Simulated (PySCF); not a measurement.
Two species compared at the same levels of theory.

First species: C5H10F2OSi.
SMILES with atom numbers: `[CH3:1][O:2][C:3]1([CH:4]([F:5])[F:6])[CH2:7][SiH2:8][CH2:9]1` (hydrogens: H10, H11, H12 on C1; H13 on C4; H14, H15 on C7; H16, H17 on Si8; H18, H19 on C9)

Second species: C5H10F2OSi.
SMILES: `C[C@@H]1C[SiH2][C@@H](F)[C@H](F)O1`

Levels: PBE0/def2-SVPD for HOMO energy, LUMO energy, HOMO–LUMO gap and static isotropic polarisability; TDDFT PBE0/def2-SVPD for lowest singlet excitation; TDA PBE0/def2-SVPD for lowest triplet excitation (Tamm–Dancoff); ΔSCF PBE0/def2-SVPD for vertical ionisation energy. Geometries: PBE0-D3(BJ)/def2-SVP. Each structure is a single optimised conformer of the isolated species, non-relativistic unless stated; the electronic structure was computed with PySCF and density fitting.

Dipoles, sizes and rotational constants follow the conformer. The torsions of the flexible species, by atom-mapped SMILES:
- `[CH3:1][O:2][C:3]1([CH:4]([F:5])[F:6])[CH2:7][SiH2:8][CH2:9]1`: C1–O2–C3–C4 73°, O2–C3–C4–F5 -72°

The conformers of `C[C@@H]1C[SiH2][C@@H](F)[C@H](F)O1` aren't listed.

```csv
property,column X,column Y
HOMO energy,-8.14 eV,-7.60 eV
LUMO energy,0.40 eV,0.23 eV
HOMO–LUMO gap,8.54 eV,7.83 eV
lowest singlet excitation,7.40 eV,6.73 eV
lowest triplet excitation (Tamm–Dancoff),6.95 eV,6.54 eV
static isotropic polarisability,88.4 au,90.3 au
vertical ionisation energy,9.99 eV,9.42 eV
```

Question: Which column belongs to which species?

Answer: Column X is the second species and column Y the first. The first has 19 atoms and 80 electrons, the second 19 and 80.

Question: How does each property change from the first species to the second?

Answer: HOMO energy -0.54 eV; LUMO energy +0.17 eV; HOMO–LUMO gap +0.71 eV; lowest singlet excitation +0.67 eV; lowest triplet excitation (Tamm–Dancoff) +0.41 eV; static isotropic polarisability -1.9 au; vertical ionisation energy +0.57 eV.

On the first: The ΔSCF ionisation energy exceeds −ε(HOMO) by 1.82 eV with PBE0. The principal polarisabilities are 80.9, 83.4 and 106.7 au; their mean is the isotropic value.

On the second: The polarisability is 13.10 Å³ as a volume (1 au = 0.148185 Å³), or 1.11 au for each of the 80 electrons. In wavenumbers S1 is 59700 cm⁻¹ (1 eV = 8065.54 cm⁻¹).

Timing: of two timed runs behind this (TDDFT PBE0/def2-SVPD; inputs of 19 atoms), the shorter took 5.4 min of wall time and the longer 5.5 min, on one thread of Arm Neoverse V1 or Intel Xeon 6975P-C. The hosts were shared with other jobs, which can slow a run.
